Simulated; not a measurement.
Values are calculated unless marked as measured or tabulated.
Problem. All-electron atom: Rn78+ in [He] 2s1 2p4 3d1 (not the ground configuration). Level of theory: Dirac Kohn-Sham, revPBE, spin-unpolarised, spherical densities, finite nucleus; open shells are shared between the two j in proportion to 2j + 1; Fermi nuclear charge, rms radius 5.6915 fm (a radial shooting solver on a logarithmic mesh with Libxc functionals). Some entries of the table are withheld. Estimate them.

| orbital | occ. | eigenvalue (hartree) | <r> (bohr) |
|---|---|---|---|
| 1s1/2 | 2 | -3948.268 | (1) |
| 2s1/2 | 1 | -954.1073 | 0.06093 |
| 2p1/2 | 1.33333 | (2) | (3) |
| 2p3/2 | 2.66667 | (4) | (5) |
| 3d3/2 | 0.4 | (6) | 0.1251 |
| 3d5/2 | 0.6 | (7) | 0.1292 |

Solution. 
(1) 1s1/2 <r> (bohr): 0.01501
(2) 2p1/2 eigenvalue (hartree): -938.3626
(3) 2p1/2 <r> (bohr): 0.04948
(4) 2p3/2 eigenvalue (hartree): -830.2629
(5) 2p3/2 <r> (bohr): 0.05836
(6) 3d3/2 eigenvalue (hartree): -357.0884
(7) 3d5/2 eigenvalue (hartree): -349.6502

Time and hardware: the calculation behind this took 0.07 s of wall time on one thread (processor not recorded).
